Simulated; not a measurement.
Reactions of `CB(N)N`.

Computed with an electronic-structure code on PBE0-D4/def2-TZVP structures; ΔE is electronic, products minus reactants. CCSD(T)/CBS adds triple-zeta CCSD(T) − MP2 to the extrapolated MP2 energy (def2 sets, frozen cores). This one scheme is used for every species. One conformer a species, not always the lowest.

**Question.** Order these by ΔE at CCSD(T)/CBS, lowest first. (Best estimate.)
A. `CB(N)N` + `COCCCF` → `COB(N)N` + `CCCCF`
B. `CB(N)N` + `BN(B)CC` → `CCB(N)N` + `BN(B)C`
C. `CB(N)N` + `CCS` → `CCSC` + `NBN`
D. `CB(N)N` + `[AlH2][SiH2]Cl` → `CB(N)[SiH2]Cl` + `[NH2][AlH2]`
E. `CB(N)N` + HCl → `NB(N)Cl` + CH₄
F. `CB(N)N` + `PBS` → `CB(N)P` + `NBS`

**Answer.** A (-1.34 eV), E (-0.96 eV), F (-0.19 eV), D (-0.05 eV), B (+0.23 eV), C (+0.46 eV).

Largest T1 diagnostic: 0.016, for `PBS`.

Wall-clock times of runs on species here: PBE0-D4/def2-TZVP vibrational analysis (18 runs), 1.5 s to 3.5 min each. They ran on 2 to 8 threads of various AMD EPYC, Arm Neoverse and Intel Xeon processors (where recorded). Some shared hosts; development build.
